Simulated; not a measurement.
Species: neutral uranium. Configuration: [Rn] 5f3 6d0.5 7s2 7p0.5 (fractional occupations, a model configuration).

Calculated with a radial shooting solver on a logarithmic mesh with Libxc functionals: scalar-relativistic Kohn-Sham, BLYP, spin-polarised, spherical densities, point nucleus; open shells are filled with parallel spins first (spin-orbit coupling, left out, can overturn this in heavy ions).

Energy parts (hartree):
| part | energy |
|---|---|
| total | -27980.3525 |
| kinetic | 32954.2685 |
| electron-nucleus | -70869.3526 |
| Hartree | 10407.8117 |
| exchange-correlation | -473.0800 |

Orbitals (lengths in bohr, moments of r in powers of bohr):
orbital  occ.  eigenvalue (hartree)      <r>       <r^4>   <1/r>
1s up       1             -4267.383  0.01363   1.950e-07   123.1
1s down     1             -4267.383  0.01363   1.950e-07   123.1
2s up       1             -797.9150  0.05726  0.00002673   28.98
2s down     1             -797.9146  0.05726  0.00002673   28.98
2p up       3             -662.4285  0.05340  0.00002441   24.15
2p down     3             -662.4281  0.05340  0.00002441   24.15
3s up       1             -201.4738   0.1478   0.0009437   10.68
3s down     1             -201.4644   0.1478   0.0009437   10.68
3p up       3             -163.8873   0.1521    0.001128   9.319
3p down     3             -163.8774   0.1521    0.001128   9.320
3d up       5             -131.3978   0.1383   0.0008711   8.647
3d down     5             -131.3901   0.1383   0.0008710   8.647
4s up       1             -51.35431   0.3201     0.01910   4.657
4s down     1             -51.34774   0.3201     0.01910   4.657
4p up       3             -39.08393   0.3450     0.02660   4.092
4p down     3             -39.07842   0.3450     0.02659   4.092
4d up       5             -26.77477   0.3581     0.03348   3.697
4d down     5             -26.76877   0.3580     0.03346   3.697
4f up       7             -13.72758   0.3547     0.03878   3.352
4f down     7             -13.71820   0.3546     0.03871   3.353
5s up       1             -11.44605   0.6671      0.3466   2.097
5s down     1             -11.41362   0.6663      0.3448   2.100
5p up       3              -7.66063   0.7519      0.5747   1.806
5p down     3              -7.61731   0.7506      0.5709   1.810
5d up       5              -3.68916   0.8844       1.194   1.495
5d down     5              -3.63416   0.8826       1.186   1.499
5f up       3              -0.17915    1.472       17.91  0.9161
5f down     0              -0.12074    1.515       23.07  0.9024
6s up       1              -1.82010    1.467       8.288  0.8979
6s down     1              -1.75828    1.473       8.446  0.8942
6p up       3              -0.90808    1.810       20.38  0.7138
6p down     3              -0.85726    1.826       21.30  0.7067
6d up     0.5              -0.11982    3.094       247.0  0.4182
6d down     0              -0.09420    3.252       322.0  0.3996
7s up       1              -0.18013    3.930       468.6  0.3194
7s down     1              -0.16325    4.022       523.1  0.3119
7p up     0.5              -0.05573    5.842        2570  0.2131
7p down     0              -0.04666    6.152        3250  0.2027

The highest occupied level is 7p up at -1.517 eV. The configuration is held as typed, so some empty levels lie below it. Spin moment in Bohr magnetons: 4.

The calculation behind this took 0.38 s (wall time) on one thread (processor not recorded).
